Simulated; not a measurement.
The same path of ClHOZn + H4Si (9 atoms, charge 0, multiplicity 1) was run twice with different band settings. Lost on the way: Zn1–Cl2, Si5–H9. Made: Zn1–Si5, Cl2–H9.

These are results of RKS B3LYP-D4/def2-SVP, not measurements.

Relaxed end points:

```xyz
9
Properties=species:S:1:pos:R:3
Zn 0.492 -0.028 0.439
Cl 1.878 -0.038 2.033
O -0.608 0.069 -0.972
H -0.362 -0.450 -1.748
Si -2.758 -0.548 0.924
H -2.576 -1.802 0.148
H -3.731 -0.809 2.027
H -3.243 0.585 0.099
H -1.466 -0.187 1.609
```

```xyz
9
Properties=species:S:1:pos:R:3
Zn -0.813 -0.418 -0.402
Cl 0.509 0.437 2.059
O 0.744 -0.262 -1.277
H 0.705 -0.468 -2.220
Si -2.898 -0.627 0.669
H -3.886 -1.510 -0.025
H -2.713 -1.190 2.049
H -3.556 0.705 0.857
H -0.466 0.124 2.849
```

Common settings: climbing image yes; spring 5.0 eV/Å²; optimiser quadratic models (default); start path through a guess of the saddle point; force threshold 0.05 eV/Å; iteration limit 60; end points relaxed.

| run | movable images |
| --- | --- |
| 1 | 7 |
| 2 | 1 |

(1) What does each run give, and how far can it be trusted?

Results:

(1) Run 1: converged after 30 iterations, highest image 1.830 eV above the first end. A vibrational analysis at the climbing image gives one clearly imaginary mode, 946i cm⁻¹: a first-order saddle point.
Run 2: converged after 19 iterations, highest image 1.830 eV above the first end. Neighbouring images differ by up to 1.8 eV, so the band resolves the path poorly. Another band between the same ends (7 images) ends at a top of the same energy, where a vibrational analysis finds 1 clearly imaginary mode. So few images can step over the top or miss a turn of the path.
The orbitals stay closed-shell, which can raise the energy where a bond breaks towards radicals; this wasn't checked here.

Wall-clock times: B3LYP-D4/def2-SVP relaxation (2 runs, 9 atoms), 18 to 25 s each; B3LYP-D4/def2-SVP vibrational analysis, 45 s; B3LYP-D4/def2-SVP path search (2 runs, 9 atoms), 26 s to 4.3 min each. They ran on 2 threads of AMD EPYC 9R45 (Zen 5). Launch command: `dft run input.yaml --threads 2 --pin off --max-ram 3072MiB --backend cpu --events-out ev --progress --plain --runs-dir out`. This isn't a like-for-like benchmark. The hosts were shared with other jobs. The program was a development build.
